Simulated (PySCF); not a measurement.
Q: What does the PBE0-D3(BJ)/def2-SVP structure of W(CO)6 (`[O+]#[C-]->[W](<-[C-]#[O+])(<-[C-]#[O+])(<-[C-]#[O+])(<-[C-]#[O+])<-[C-]#[O+]`) look like in three dimensions? (Singlet state.)

A: 
```xyz
13
C6O6W angstrom
W      0.0029   -0.0042    0.0018
C     -0.0161   -0.0150    2.0741
O     -0.0304   -0.0209    3.2159
C      0.0196    0.0075   -2.0703
O      0.0295    0.0152   -3.2121
C      2.0754    0.0020    0.0203
O      3.2172    0.0053    0.0312
C     -2.0692   -0.0097   -0.0178
O     -3.2110   -0.0139   -0.0311
C      0.0024    2.0678    0.0120
O     -0.0001    3.2096    0.0177
C      0.0043   -2.0770   -0.0077
O      0.0061   -3.2187   -0.0118
```

Orientation and origin are arbitrary. Atoms count from 1 in this order. All 6 C–W bonds measure 2.072 to 2.073 Å. W1 (tungsten bonded to 6 C) is octahedral (the three widest angles are 180.0°, 180.0° and 179.9°, the others run from 89.8° to 90.1°). All 6 C–O bonds measure 1.142 Å.

Bonds between heavy atoms (Å): W1–C2 2.072, W1–C4 2.072, W1–C6 2.073, W1–C8 2.072, W1–C10 2.072, W1–C12 2.073, C2–O3 1.142, C4–O5 1.142, C6–O7 1.142, C8–O9 1.142, C10–O11 1.142, C12–O13 1.142.

Theory: PBE0-D3(BJ)/def2-SVP geometry optimisation, gas phase, def2 core potentials past Kr (PySCF).

Point group: Oh (every atom within 0.08 Å of its image). No frequency check.

The run took 2.7 min wall, 6.2 min CPU on Intel Xeon Platinum 8375C at 2.90 GHz, 2 threads, no GPU, shared host with 96 logical CPUs at a one-minute load of 54, and the process peaked at 1.0 GiB of memory. This is the geometry optimisation.
